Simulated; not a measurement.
Po I, configuration [Xe] 4f14 5d9 6s2 6p5 (not the ground configuration). All-electron calculation, Dirac Kohn-Sham, LDA (Slater exchange, Perdew-Wang correlation), spin-unpolarised, spherical densities, finite nucleus; open shells fill j = l - 1/2 first; Fermi nuclear charge, rms radius 5.5628 fm. Program: a radial shooting solver on a logarithmic mesh with Libxc functionals.

Unscreened Slater integrals over Kohn-Sham orbitals (cm^-1). Large and small components are both included.

| integral | value |
|---|---|
| F0(6p3/2,6p3/2) | 70879 |
| F2(6p3/2,6p3/2) | 37671 |
| F0(6p3/2,6p1/2) | 75688 |
| G2(6p3/2,6p1/2) | 38733 |
| F0(6p3/2,6s1/2) | 81028 |
| G1(6p3/2,6s1/2) | 45776 |
| F0(6p3/2,5d5/2) | 89038 |
| F2(6p3/2,5d5/2) | 26055 |
| G1(6p3/2,5d5/2) | 8669.6 |
| G3(6p3/2,5d5/2) | 7648.4 |
| F0(6p1/2,6p1/2) | 81888 |
| F0(6p1/2,6s1/2) | 89102 |
| G1(6p1/2,6s1/2) | 58750 |
| F0(6p1/2,5d5/2) | 100850 |
| G3(6p1/2,5d5/2) | 12424 |
| F0(6s1/2,6s1/2) | 99020 |
| F0(6s1/2,5d5/2) | 117410 |
| G2(6s1/2,5d5/2) | 23784 |
| F0(5d5/2,5d5/2) | 168830 |
| F2(5d5/2,5d5/2) | 88734 |
| F4(5d5/2,5d5/2) | 59621 |

Cost: the run behind this took 0.22 s on one thread (processor not recorded).
